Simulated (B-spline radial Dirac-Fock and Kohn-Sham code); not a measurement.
Model: Dirac-Fock orbitals of the configuration average with a finite nucleus. Program: a radial atomic solver.

Q: This computed X-ray form factor belongs to an atom or ion in its tabulated ground configuration. Which?

```
sin θ/λ (Å⁻¹)      f₀
         0.07  74.654
         0.09  74.429
         0.12  73.991
         0.24  71.119
         0.47  62.068
         0.59  56.590
         1.18  35.394
         2.36  17.393
         5.94   6.189
```

A: No²⁷⁺, with 75 electrons in [Xe] 4f14 5d7. f₀ tends to the number of electrons as s goes to zero, which the first rows give only roughly, and the rate of fall reflects the nuclear charge, 102.

Q: This computed X-ray form factor belongs to an atom or ion in its tabulated ground configuration. Which?

| sin θ/λ (Å⁻¹) | f₀ |
| --- | --- |
| 0.05 | 12.997 |
| 0.06 | 12.995 |
| 0.1 | 12.986 |
| 0.41 | 12.772 |
| 0.52 | 12.638 |
| 0.65 | 12.444 |
| 0.82 | 12.137 |
| 2.61 | 7.862 |
| 5.22 | 4.228 |

A: Yb⁵⁷⁺, with 13 electrons in [Ne] 3s2 3p1. f₀ tends to the number of electrons as s goes to zero, which the first rows give only roughly, and the rate of fall reflects the nuclear charge, 70.
